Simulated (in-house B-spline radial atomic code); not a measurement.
RPA and G0W0 for Mt IV (Mt3+), [Rn] 5f14 6d5 7s1, highest spin, as one setting changes: the share of exact exchange in the PBE hybrid start. A dash marks a level of low quasi-particle weight. Computed with a B-spline radial code for spherical atoms: all electrons, scalar-relativistic (spin-free one-electron X2C), finite nucleus, each spin shell either full or empty, empty states to l = 9 with an (l + 1/2)⁻⁴ tail; G0W0 by contour deformation at full frequency.

The configuration is carried over from the isoelectronic series.

Without the two-electron picture change, the correlation of inner shells comes somewhat too large for so heavy an element.

RPA overbinds a lone outer s electron by self-correlation, and G0W0 tends to as well.

| share of exact exchange in the PBE hybrid start | mean-field level (eV) | G0W0 level (eV) | RPA correlation (Eh) |
| --- | --- | --- | --- |
| 0 | -35.85 | 7s up -41.23 | -10.346 |
| 0.1 | ? | ? | ? |
| 0.2 | -36.73 | 7s up -41.16 | -10.225 |
| 0.3 | ? | ? | ? |
| 0.4 | -37.62 | 7s up -41.07 | -10.109 |
| 0.5 | -38.06 | 7s up -41.03 | -10.053 |
| 0.6 | -38.50 | 7s up -40.99 | -9.9978 |
| 0.7 | -38.94 | 7s up -40.95 | -9.9439 |
| 0.8 | -39.37 | 7s up -40.91 | -9.8911 |
| 0.9 | -39.81 | 7s up -40.87 | -9.8393 |
| 1 | -40.25 | 7s up -40.83 | -9.7884 |

What belongs in the row for 0.1?

mean-field level (eV): -36.29; G0W0 level (eV): 7s up -41.19; RPA correlation (Eh): -10.285.

What belongs in the row for 0.3?

mean-field level (eV): -37.18; G0W0 level (eV): 7s up -41.12; RPA correlation (Eh): -10.166.

Timing: 11 timed runs behind this needed 18 to 21 s of wall time each (median 19 s), on one thread (processor not recorded).
